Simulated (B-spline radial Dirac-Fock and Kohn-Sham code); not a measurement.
Elastic scattering of 52.7 eV electrons by the Ac atom

Method: relativistic (Dirac) partial waves in the static field of the Dirac-Fock atom with Furness-McCarthy exchange, without polarisation or absorption potentials. Computed with a B-spline atomic structure program. Below a few hundred eV the neglected polarisation potential matters, most of all at small angles.

```
θ (°)  dσ/dΩ (Å²/sr)  Sherman function
    5           58.5             0.004
   10           39.2             0.008
   15           20.7             0.016
   20           8.83             0.028
   25           3.08             0.042
   30          0.888             0.024
   35          0.282            -0.189
   40          0.215            -0.414
   45          0.239            -0.373
   50          0.222            -0.283
   55          0.171            -0.123
   60          0.132             0.190
   65          0.134             0.491
   70          0.166             0.560
   75          0.194             0.527
   80          0.185             0.497
   85          0.135             0.484
   90         0.0702             0.373
   95         0.0445            -0.388
  100          0.107            -0.536
  105          0.276            -0.315
  110          0.525            -0.195
  115          0.780            -0.130
  120          0.951            -0.092
  125          0.967            -0.066
  130          0.805            -0.047
  135          0.516            -0.029
  140          0.214             0.003
  145         0.0426             0.163
  150          0.129             0.041
  155          0.536            -0.003
  160           1.23            -0.007
  165           2.09            -0.006
  170           2.91            -0.005
  175           3.51            -0.002
```

The total elastic cross section is 16.9 Å², the first transport cross section 6.74 Å² and the second, weighted with (3/2) sin²θ, 4.85 Å². The mean deflection is ⟨1 − cos θ⟩ = 0.400, and 21 % of the collisions scatter beyond 90°.

On this grid of angles the cross section has minima near 40°, 60°, 95°, 145°, from interference among the few low partial waves with large phase shifts.
